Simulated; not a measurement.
Results of a calculation; reference values are marked as such.
Task: All-electron atom: Fl in [Rn] 5f14 6d10 7s2 7p2 (a chosen configuration; the ground configuration is not known). Level of theory: Dirac Kohn-Sham, LDA (Slater exchange, Perdew-Wang correlation), spin-unpolarised, spherical densities, finite nucleus; open shells are shared between the two j in proportion to 2j + 1; Fermi nuclear charge, rms radius 6.1 fm (estimated from 0.836 A^(1/3) + 0.57 fm) (a radial shooting solver on a logarithmic mesh with Libxc functionals). Some entries of the table are withheld. Estimate them.

orbital,occ.,eigenvalue (eV),r(max) (bohr)
1s1/2,2,-200776.9,0.005027
2s1/2,2,-41156.04,0.03345
2p1/2,2,-40216.09,(1)
2p3/2,4,-28216.39,(2)
3s1/2,2,-11072.79,0.09667
3p1/2,2,-10588.07,0.08755
3p3/2,4,-7678.395,0.1115
3d3/2,4,-6892.647,0.08411
3d5/2,6,-6406.917,0.08991
4s1/2,2,-3190.086,0.2143
4p1/2,2,-2947.416,0.2082
4p3/2,4,-2113.471,0.2519
4d3/2,4,-1730.057,0.2378
4d5/2,6,-1598.090,0.2489
4f5/2,6,-1095.207,0.2027
4f7/2,8,-1056.140,0.2074
5s1/2,2,-843.2447,0.4257
5p1/2,2,-732.7435,0.4283
5p3/2,4,-489.8414,0.5101
5d3/2,4,(3),0.5254
5d5/2,6,(4),0.5481
6s1/2,2,-160.9233,0.8379
6p1/2,2,-119.8820,0.8751
5f5/2,6,-101.0129,0.5842
5f7/2,8,-93.6259,0.5964
6p3/2,4,-67.0610,1.066
6d3/2,4,-19.7024,1.256
7s1/2,2,-15.4466,1.895
6d5/2,6,-15.3502,1.332
7p1/2,0.666667,-6.8714,2.210
7p3/2,1.33333,-2.7384,3.089

Result: 
(1) 2p1/2 r(max) (bohr): 0.02145
(2) 2p3/2 r(max) (bohr): 0.03386
(3) 5d3/2 eigenvalue (eV): -327.5171
(4) 5d5/2 eigenvalue (eV): -293.5978

The calculation behind this took 0.29 s (wall time) on one thread (processor not recorded).
